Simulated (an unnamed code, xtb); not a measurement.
PBE against PBE0 for C2H7ClSi (SMILES C[C@@H]([SiH3])Cl), multiplicity 1. Each level is taken at its own relaxed geometries (xtb for GFN2-xTB; the unnamed code for the rest; where no basis is named, def2-TZVP; DFT functionals carry a dispersion term only where D3 is named).

The structure compared is the lowest at PBE0 among those that both levels reach and that pass the checks made (modes over 15 cm⁻¹, clear bonding, no singlet with degenerate open orbitals and, where defined, T1 under 0.022 for singlets or 0.03 for open shells and <S²> within 0.1 of the pure value). Its geometry at PBE0:

```xyz
11

C     -1.0975    -0.8956    -0.1864
C      0.0225     0.0053    -0.6626
Si     0.9128     0.9417     0.7188
Cl     1.2750    -0.9597    -1.5278
H     -0.7346    -1.6306     0.5350
H     -1.5517    -1.4337    -1.0212
H     -1.8736    -0.2953     0.2977
H     -0.3509     0.7141    -1.4051
H      1.9776     1.8007     0.1457
H     -0.0751     1.7934     1.4389
H      1.4957    -0.0406     1.6668
```
Charge 0, spin multiplicity 1.

| quantity | GFN2-xTB | PBE | PBE0 | PBE − PBE0 |
|---|---|---|---|---|
| mean Cl–C bond (Å) | 1.801 | 1.824 | 1.802 | +0.022 |
| mean C–C bond (Å) | 1.515 | 1.522 | 1.514 | +0.007 |
| mean C–H bond (Å) | 1.089 | 1.100 | 1.093 | +0.007 |
| mean C–Si bond (Å) | 1.916 | 1.903 | 1.891 | +0.012 |
| mean Si–H bond (Å) | 1.462 | 1.495 | 1.486 | +0.009 |
| highest mode (cm⁻¹) | 3036 | 3050 | 3134 | -84 |
| harmonic zero-point energy (kcal/mol) | 49.61 | 49.35 | 50.94 | -1.59 |

The ab initio and DFT runs are restricted. Only some starts were tried; other isomers or loose complexes may lie lower. Modes are matched by rank, not by symmetry. 

PBE0 is itself an approximate functional, so these are differences between two approximations. Differences are taken before rounding.
Bonds are judged by distance (1.2 times the sum of covalent radii, 1.32 for bridging hydrogen, 1.5 where pieces are held stiffly; atoms across a flat four-ring of two O, N, S or halogen bridges, and doubly bridged s-block atoms, are not joined).
